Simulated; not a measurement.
Isomers of C2H10SiSn, relaxed with PBE0-D4/def2-TZVP; electronic energies, one conformer each and not always the lowest. Functionals use def2-TZVPP; CBS adds triple-zeta CCSD(T) − MP2 to the MP2 limit of def2-TZVPP and def2-QZVPP.

Elements past krypton have def2 core potentials. Outer-core shells of Sn are correlated without core-valence functions. Spin–orbit coupling is left out.

Task: Order them by energy at frozen-core CCSD(T)/CBS, lowest first. (Best estimate.)
A. `CC[SiH2][SnH3]`
B. `C[CH2][SnH2][SiH3]`
C. `[CH3][SnH2][CH2][SiH3]`
D. `C[CH]([SiH3])[SnH3]`
E. `C[SiH](C)[SnH3]`
F. `C[SiH2][SnH2][CH3]`
G. `[CH3][SnH]([CH3])[SiH3]`

Result: E (0.0 kcal/mol), F (3.3 kcal/mol), G (5.4 kcal/mol), C (11.0 kcal/mol), A (12.1 kcal/mol), B (14.9 kcal/mol), D (22.0 kcal/mol).

Task: How do PBE-D4, PBE0-D4, HF/CBS(def2), r2SCAN-D4 place them (kcal/mol, against `C[SiH](C)[SnH3]`)? (An estimate is asked.)

Result: the program gave:
| isomer | PBE-D4 | PBE0-D4 | HF/CBS(def2) | r2SCAN-D4 |
| --- | --- | --- | --- | --- |
| `C[CH2][SnH2][SiH3]` | 16.2 | 16.6 | 15.3 | 17.4 |
| `[CH3][SnH2][CH2][SiH3]` | 15.6 | 15.4 | 12.0 | 14.9 |
| `CC[SiH2][SnH3]` | 12.1 | 12.0 | 11.1 | 12.9 |
| `[CH3][SnH]([CH3])[SiH3]` | 8.1 | 8.7 | 7.7 | 8.8 |
| `C[CH]([SiH3])[SnH3]` | 25.0 | 25.0 | 22.5 | 25.0 |
| `C[SiH2][SnH2][CH3]` | 4.7 | 4.9 | 4.1 | 5.1 |

Wall times of runs on species here (14 atoms): PBE0-D4/def2-TZVPP single point (7 runs), 1.4 to 3 s each; r2SCAN-D4/def2-TZVPP single point (7 runs), 2 to 3.3 s each; MP2/def2-QZVPP single point (7 runs), 3.3 to 3.8 s each; PBE0-D4/def2-TZVP relaxation (7 runs), 7.5 to 27 s each. They ran on one NVIDIA H100 GPU, with 2 threads of AMD EPYC 7R13. The hosts and some GPUs were shared, so the times are rough. The program was a development build.
